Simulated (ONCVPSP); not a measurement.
# Hardness and transferability of assorted potentials

Generated with ld1.x 7.5 (TM, RRKJ, ultrasoft, PAW), atompaw 4.2 or ONCVPSP 4.0.1. The cutoff is in Ry: for ld1.x and atompaw files where the sum of valence levels is converged to 10 mRy in a Bessel basis, for ONCV files where the hardest occupied wave has 1 mHa per electron of residual kinetic energy. The error is the largest all-electron minus pseudo excitation energy over each file’s own test configurations (ionisations up to +4, promotions, holes and added fractions of an electron), all of which were solved. The labels leave out finer settings (local radius, basis sizes, second energies), which also bear on the numbers. Spin-polarised tests are not counted. The rows are a selection from randomly drawn settings: files with unsolved tests, undetermined cutoffs or missed reference levels are left out.

A true bound ghost makes a file unfit for plane-wave use even where its test errors are small: the radial tests pick states by their node count and pass the ghost by.

```tsv
element	potential	cutoff (Ry)	largest error (meV)	bound ghosts
Cu	ONCV, PBE, scalar-relativistic, rc 1.15/0.95/1.20 (spd), local smoothed, core correction yes, reference 3s2 3p6 3d10 4s0.5, qcut 10.6/17.1/10.9, projectors 3/3/2	177	-157	none
Cu	ONCV, PBE, fully relativistic, rc 0.75/1.05/1.60 (spd), local smoothed, core correction yes, reference 3s2 3p6 3d9, qcut 10.9/16.3/8.9, projectors 2/1/3	416	-482	none
Rh	ONCV, LDA (Perdew-Wang 92), scalar-relativistic, rc 1.40/1.25/1.40/1.30 (spdf), local smoothed, core correction yes, reference 4s2 4p6 4d7 5s2, qcut 11.4/7.4/6.3/8.5, projectors 2/2/3/1	190	-4.0	d
Hf	ONCV, LDA (Perdew-Wang 92), scalar-relativistic, rc 2.20/1.85/2.40 (spd), local smoothed, core correction yes, reference 5s2 5p6 5d3 6s1, qcut 6.1/9.5/5.7, projectors 2/2/2	50	-718	none
Ir	ONCV, PBE, scalar-relativistic, rc 1.85/1.45/1.65/1.50 (spdf), local smoothed, core correction yes, reference 5s2 5p6 5d7 6s2, qcut 5.2/11.7/6.5/8.5, projectors 2/2/1/2	79	-22	f
Rn	ONCV, PBE, scalar-relativistic, rc 1.45/2.25 (sp), local smoothed, core correction yes, reference 6s2 6p6, qcut 3.7/3.1, projectors 1/2	212	-120	s, p
Ra	ONCV, PBEsol, scalar-relativistic, rc 2.30/3.55/3.90 (spd), local smoothed, core correction no, reference 6s2 6p6 7s2, qcut 4.1/4.8/2.1, projectors 2/2/1	15	-1.3	none
Am	ONCV, PBE, fully relativistic, rc 2.35/2.85/2.65/1.50 (spdf), local smoothed, core correction yes, reference 5f7 6s2 6p6, qcut 5.6/5.8/4.3/11.1, projectors 2/2/2/2	102	+33	s
```

Q: Fill in the row for Br: ONCV, PBE, scalar-relativistic, rc 1.55/1.30 (sp), local smoothed, core correction no, reference 4s1 4p6, qcut 5/6.6, projectors 2/2.

A: cutoff 27 Ry, largest error -24 meV, bound ghosts: p.

Timing: 9 timed runs behind this needed 2.1 to 9.6 s of wall time each (median 4.4 s), on one thread (processor not recorded).
